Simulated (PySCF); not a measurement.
Spectrum to structure. Theory: TDDFT CAM-B3LYP/def2-SVPD, vertical, gas phase, core orbitals frozen in the response (PySCF). Geometries: PBE0-D3(BJ)/def2-SVP, one conformer each. Relativistic effects are left out although some hold elements past zinc.

```
state  λ (nm)       f
   S1   201.6   0.073
   S2   197.3  0.0010
   S3   191.8   0.025
   S4   183.1   0.111
   S5   172.9  0.0090
   S6   167.5   0.159
   S7   161.8   0.092
   S8   150.9  0.0022
   S9   144.7   0.062
  S10   141.1   0.217
```

Triplets computed (Tamm–Dancoff): 4.74, 5.17, 5.78, 5.88 eV.

Question: Which candidate is it?
A. `FP(F)P`
B. `P(F)(F)F`
C. `FP(F)Br`

Answer: C. Its S1 lies at 6.15 eV; the nearest of the others has S1 at 5.22 eV. S1 is HOMO→LUMO (74%), HOMO-2→LUMO (19%). Löwdin shares by element: HOMO bromine 52%, phosphorus 34%, fluorine 14%; LUMO phosphorus 45%, bromine 40%, fluorine 15%. At the same level the other candidates give, for their lowest levels:
- `FP(F)F`: 153 nm (f 0.364 summed over 2 states); 124 nm (f 0.031); 122 nm (f 0.238); 116 nm (f 0.077 summed over 2 states); 115 nm (f 0.000); T1 5.92 eV; HOMO -11.04, LUMO 0.50 eV
- `FP(F)P`: 238 nm (f 0.014); 207 nm (f 0.336); 188 nm (f 0.012); 186 nm (f 0.007); 173 nm (f 0.111); T1 4.23 eV; HOMO -8.68, LUMO 0.22 eV

Without π bonds the low states may be Rydberg-like; a valence basis with one diffuse set may place them up to an eV too high.

Cost: 3 timed runs behind this (TDDFT CAM-B3LYP/def2-SVPD; inputs of 4 to 6 atoms) took 6.2 to 63 s of wall time each, on one thread of various AMD EPYC and Arm Neoverse processors. The hosts were shared with other jobs, which can slow a run.
